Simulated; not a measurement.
Reactions of CH$_{2}$BClFN (`C=NB(F)Cl`).

Isolated molecules relaxed with PBE0-D4/def2-TZVP; ΔE leaves out vibrations. CBS: MP2 limit from def2 TZ/QZ plus the TZ coupled-cluster correction, frozen cores. This one scheme is used for every species. def2 core potentials past Kr. For Ge, Se, Sn outer-core shells are correlated without core-valence functions, which leaves a few kJ/mol of doubt a bond. Scalar relativity is left out up to krypton. One conformer a species, not always the lowest.

**Question.** Order these by ΔE at CCSD(T)/CBS, lowest first. (Estimate.)
A. `C=NB(F)Cl` + `C[SiH2][CH2][GeH3]` → `C[SiH2]B(F)Cl` + `C=N[CH2][GeH3]`
B. `C=NB(F)Cl` + `N#C[SiH2]Cl` → `N#CB(F)Cl` + `C=N[SiH2]Cl`
C. `C=NB(F)Cl` + `C[NH][Al]([CH3])[Cl]` → `C=NB(C)F` + `C[NH][Al]([Cl])[Cl]`
D. `C=NB(F)Cl` + `[F][SnH]([SiH3])[Cl]` → `C=NBF` + `[F][Sn]([SiH3])([Cl])[Cl]`
E. `C=NB(F)Cl` + `[SeH][SnH3]` → `FB(Cl)[SeH]` + `C=[N][SnH3]`
F. `C=NB(F)Cl` + H–F → `FB(F)Cl` + `C=N`

**Answer.** C (-20.5 kcal/mol), F (-15.6 kcal/mol), D (-5.0 kcal/mol), B (+5.4 kcal/mol), E (+23.6 kcal/mol), A (+36.8 kcal/mol).

Largest T1 diagnostic: 0.014, for `C=[N][SnH3]`.

Wall times of runs on species here: PBE0-D4/def2-TZVP vibrational analysis (16 runs), 1.2 s to 3.3 min each. They ran on 2 to 4 threads of various AMD EPYC and Arm Neoverse processors (where recorded). Some shared hosts; development build.
